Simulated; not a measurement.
The numbers below are computed, except where a source is named.
The oxygen ion O3+, 5 electrons, occupied as [He] 2s2 2p1.

Level of theory: Dirac Kohn-Sham, PBE, spin-unpolarised, spherical densities, finite nucleus; open shells fill j = l - 1/2 first; Fermi nuclear charge, rms radius 2.6991 fm (a radial shooting solver on a logarithmic mesh with Libxc functionals).

Energy parts (eV):
part                     energy
total                 -1937.060
kinetic                1936.956
electron-nucleus      -4282.833
Hartree                 590.137
exchange-correlation   -181.320

Orbitals (lengths in bohr, moments of r in powers of bohr; r(max) is where P^2 peaks):
orbital  occ.  eigenvalue (eV)     <r>  r(max)  <1/r>
1s1/2       2        -586.7725  0.1991  0.1291  7.645
2s1/2       2         -79.4823  0.9771  0.8069  1.490
2p1/2       1         -64.9902  0.9190  0.7044  1.404
2p3/2       0         -64.9275  0.9199  0.7052  1.402

The highest occupied level is 2p1/2 at -64.990 eV. Summed over all electrons, <r^2> = 3.400 bohr^2, which gives a Langevin (diamagnetic) susceptibility term of -2.69 x 10^-6 cm^3/mol.

Run time: the calculation behind this took 0.04 s of wall time on one thread (processor not recorded).
